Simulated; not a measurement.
`CC(=N)C(C)=O` + `CCC(C)(C)O` → `CCC(C)(C)OC(C)=O` + `CC=N`  (substitution at a C–C bond)

Calculated with an electronic-structure code (gas phase, PBE0-D4/def2-TZVP geometries, no zero-point term in ΔE). CCSD(T)/CBS adds triple-zeta CCSD(T) − MP2 to the extrapolated MP2 energy (def2 sets, frozen cores). Functionals use def2-TZVPP. Each species was taken in one conformer, which may not be the lowest.

```json
{"level": "ωB97M-V", "ΔE (kJ/mol)": "-33.5"}
{"level": "r2SCAN", "ΔE (kJ/mol)": "-35.7"}
```

Q: What does CCSD(T)/CBS give? (An estimate is asked.)

A: Computed: -28.1 kJ/mol. The listed levels differ from it by -5.4, -7.6 kJ/mol.

Largest T1 diagnostic among the species: 0.013.

In def2-TZVPP, CCSD(T) changes the Hartree–Fock value by +5.5 kJ/mol (the triples alone add −0.9 kJ/mol) and MP2 changes it by +6.7 kJ/mol.

CCSD(T)/CBS has its own doubt, a few kJ/mol and more with outer-core shells, so smaller differences from it don't rank the levels.

Wall-clock times of runs on species here: PBE0-D4/def2-TZVP vibrational analysis (2 runs), 29 s to 3.7 min each. They ran on 2 to 4 threads of Arm Neoverse V1 (where recorded). Some shared hosts; development build.
